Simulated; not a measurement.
Reaction (ligand exchange at a Ge–C bond): `CC#[C][GeH3]` + `N=C=O` → `O=C=[N][GeH3]` + `C#CC`

Isolated molecules relaxed with PBE0-D4/def2-TZVP; ΔE leaves out vibrations. CCSD(T)/CBS adds triple-zeta CCSD(T) − MP2 to the extrapolated MP2 energy (def2 sets, frozen cores). This one scheme is used for every species. DFT in def2-TZVPP. For Ge outer-core shells are correlated without core-valence functions, which leaves a few kJ/mol of doubt a bond. Scalar relativity is left out up to krypton. Each species was taken in one conformer, which may not be the lowest.

`CC#[C][GeH3]`:

```xyz
10

C     0.751   -2.075    0.508
C     0.273   -0.746    0.184
C    -0.125    0.361   -0.086
Ge   -0.757    2.092   -0.512
H     0.000   -2.632    1.073
H     1.661   -2.026    1.111
H     0.977   -2.639   -0.400
H     0.276    2.805   -1.395
H    -0.967    2.888    0.784
H    -2.088    1.972   -1.266
```

`N=C=O`:

```xyz
4

N     0.113   -0.640   -0.405
C     0.201    0.356    0.273
O     0.424    1.286    0.931
H    -0.737   -1.003   -0.798
```

`O=C=[N][GeH3]`:

```xyz
7

O    -0.610   -2.569    1.338
C    -0.579   -1.482    0.917
N    -0.614   -0.351    0.523
Ge    0.289    0.869   -0.505
H    -0.539    2.153   -0.446
H     0.372    0.315   -1.933
H     1.682    1.064    0.105
```

`C#CC`:

Cartesian coordinates in Å:
```
C 1.511 0.057 -0.777
C 0.445 0.017 -0.229
C -0.844 -0.032 0.434
H 2.457 0.093 -1.264
H -0.930 -0.929 1.051
H -0.982 0.838 1.081
H -1.657 -0.043 -0.296
```

```csv
level,ΔE (kJ/mol),difference from CCSD(T)/CBS
PBE-D4,-14.2,7.9
PBE0-D4,-18.4,3.7
ωB97X-V,-24.3,-2.2
B2PLYP,-23.6,-1.5
r2SCAN,-18.0,4.1
PBE0,-18.7,3.4
HF/def2-QZVPP,-38.9,-16.8
MP2/def2-QZVPP,-22.5,-0.4
SCS-MP2/def2-QZVPP,-25.4,-3.3
MP2/CBS(def2),-22.6,-0.5
CCSD(T)/CBS,-22.1,0
```

Largest T1 diagnostic among the species: 0.018.

From PBE to PBE0 (25 % exact exchange), in def2-TZVPP and without D4, ΔE moves by −4.3 kJ/mol. In def2-TZVPP, CCSD(T) changes the Hartree–Fock value by +16.9 kJ/mol (the triples alone add +2.6 kJ/mol) and MP2 changes it by +16.4 kJ/mol.

CCSD(T)/CBS has its own doubt, a few kJ/mol and more with outer-core shells, so smaller differences from it don't rank the levels.

Wall-clock times of runs on species here (4 to 10 atoms): PBE-D4/def2-TZVPP single point (4 runs), 0.7 to 1.7 s each on 2 to 4 threads; wB97X-V/def2-TZVPP single point (4 runs), 2.1 to 5.5 s each on 2 to 4 threads; MP2/def2-QZVPP single point, 12 s on 4 threads; PBE0-D4/def2-TZVP vibrational analysis (3 runs), 16 to 85 s each on 2 to 4 threads. They ran on various AMD EPYC and Arm Neoverse processors (where recorded). Some hosts were shared, and the program was a development build.
